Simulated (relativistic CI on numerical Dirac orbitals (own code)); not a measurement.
Cn LXVIII: sensitivity of the levels to the model

Base calculation: Dirac-Coulomb-Breit CI, separate exchange-only KLI orbitals for each configuration, model QED, unscaled Slater integrals.

Configurations in the expansion (outside the closed core [Ar] 3d10): 4s2 4p6 4d9, 4s2 4p6 4d8 4f, 4s2 4p5 4d10, 4s2 4p5 4d9 4f, 4s 4p6 4d10, 4s 4p6 4d9 4f, 4s2 4p6 4d8 5s, 4s2 4p6 4d7 4f 5s, 4s2 4p6 4d8 5p, 4s2 4p5 4d9 5s, 4s2 4p6 4d8 5f, 4s2 4p6 4d7 5s 5p, 4p6 4d10 4f, 4s2 4p5 4d9 5d, 4s2 4p6 4d8 6p, 4p6 4d10 5p, 4p6 4d9 4f2, 4p6 4d8 4f3, 4p5 4d10 4f2, 4p5 4d9 4f3, 4p6 4d8 4f2 5s, 4s2 4p6 4d7 5s2, 4s2 4p6 4d6 4f 5s2, 4s2 4p5 4d7 4f 5s2, 4s 4p6 4d7 4f 5s2, 4p6 4d10 5s, 4p5 4d10 4f 5s. Double excitations out of closed p, d and f shells are left out; levels of such configurations are missing from the list, as are those of other unlisted configurations, and high levels can miss mixing partners. These lack a partner that the ground configuration has and come out too high: 4s2 4p6 4d8 5p, 4s2 4p5 4d9 5s, 4s2 4p6 4d8 5f, 4s2 4p5 4d9 5d, 4s2 4p6 4d8 6p.

Variants: (1) configuration mixing switched off; (2) non-relativistic limit. Shifts of the energy above 4s2 4p6 4d9 2D_5/2, in eV, for the lowest level and the first level of each name with at least 55 % of one term (blank where a level changes its place among those of its configuration and J or its character, or is not in the variant):

```
                  Level     Base     Δ(1)      Δ(2)
     4s2 4p6 4d9 2D_5/2    0.000    0.000     0.000
     4s2 4p6 4d9 2D_3/2  151.519   -0.462  -151.519
4s2 4p6 4d8 4f 4I°_15/2  425.879   -1.979   -55.881
4s2 4p6 4d8 4f 4H°_13/2  430.279   -1.922   -58.438
   4s2 4p5 4d10 2P°_3/2  496.651  +15.186  -187.126
 4s2 4p6 4d8 4f 4F°_3/2  522.848   -2.251          
4s2 4p6 4d8 4f 4I°_11/2  530.889   -1.972          
4s2 4p6 4d8 4f 2K°_13/2  534.954   -1.978          
4s2 4p6 4d8 4f 2I°_11/2  550.652   -1.964          
4s2 4p6 4d8 4f 4I°_13/2  577.283   -1.967          
4s2 4p6 4d8 4f 2K°_15/2  581.724   -1.981  -203.007
```

At this charge energies of transitions that change n are usually good to better than 1 %, and those within a shell (Δn = 0) to a few per cent.

Ionisation energy from the two ground configurations alone: base 4939.41 eV.

LS names give the leading component of a level, which can be under half, so a name can repeat, a term be missing and a line seem to break the LS rules.

Run times: 3 timed runs behind this took 8.2 to 10 s of wall time each, on one thread of Arm Neoverse V1. The hosts were shared with other jobs, which can slow a run.
